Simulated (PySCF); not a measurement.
A side-by-side comparison of computed properties.

First species: C₄H₁₁OPSi₂.
InChI=1S/C4H11OPSi2/c1-3-5-8(6)7-4-2/h2,8H,3,6-7H2,1H3/t8-/m1/s1

Second species: C6H13OP.
Bonds: C1–O2, O2–C3, C3–P4, P4–C5, P4–C6, C6–C7, C7–C8, C6–C8. Hydrogens: H9, H10, H11 on C1; H12, H13 on C3; H14, H15, H16 on C5; H17 on C6; H18, H19 on C7; H20, H21 on C8.

Levels: PBE0/pcSseg-1 for dipole moment, HOMO energy, LUMO energy and HOMO–LUMO gap; GFN2-xTB for rotational constant A and rotational constant C. Geometries: GFN2-xTB. Each structure is a single optimised conformer of the isolated species, non-relativistic unless stated; the electronic structure was computed with PySCF and density fitting.

The conformers computed, where there is a choice (atom-mapped SMILES and torsion angles):
- `[CH:1]#[C:2][SiH2:3][Si@@H:4]([PH2:5])[O:6][CH2:7][CH3:8]`: C2–Si3–Si4–P5 70°, Si3–Si4–O6–C7 -166°, Si4–O6–C7–C8 151°, H–P5–Si4–Si3 -57°, H–P5–Si4–Si3 36°
- `[CH3:1][O:2][CH2:3][P:4]([CH3:5])[CH:6]1[CH2:7][CH2:8]1`: C1–O2–C3–P4 -179°, O2–C3–P4–C5 48°, C3–P4–C6–C7 -166°

Values for the first species:

| Property | Result |
| --- | --- |
| Dipole moment | 0.45 D |
| HOMO energy | -7.23 eV |
| LUMO energy | -0.50 eV |
| HOMO–LUMO gap | 6.73 eV |
| Rotational constant A | 1.731 GHz |
| Rotational constant C | 0.492 GHz |

(1) Estimate the same properties for the second species, and the change in each.

Answers

(1) 
```tsv
property	first	second	second less first
dipole moment	0.45 D	1.60 D	+1.15 D
HOMO energy	-7.23 eV	-6.63 eV	+0.60 eV
LUMO energy	-0.50 eV	1.30 eV	+1.80 eV
HOMO–LUMO gap	6.73 eV	7.93 eV	+1.20 eV
rotational constant A	1.731 GHz	2.524 GHz	+0.793 GHz
rotational constant C	0.492 GHz	0.909 GHz	+0.417 GHz
```

On the first: In atomic units the dipole is 0.18 e·bohr (1 au = 2.5417 D).

On the second: A dipole of 1.60 D is allowed in C1, and pure rotational transitions are dipole-allowed. In atomic units the dipole is 0.63 e·bohr (1 au = 2.5417 D).

Cost: of two timed runs behind this (PBE0/pcSseg-1 NMR shielding; inputs of 19 to 21 atoms), the shorter took 28 s of wall time and the longer 50 s, on one thread of Arm Neoverse V2 or Intel Xeon 6975P-C. The hosts were shared with other jobs, which can slow a run.
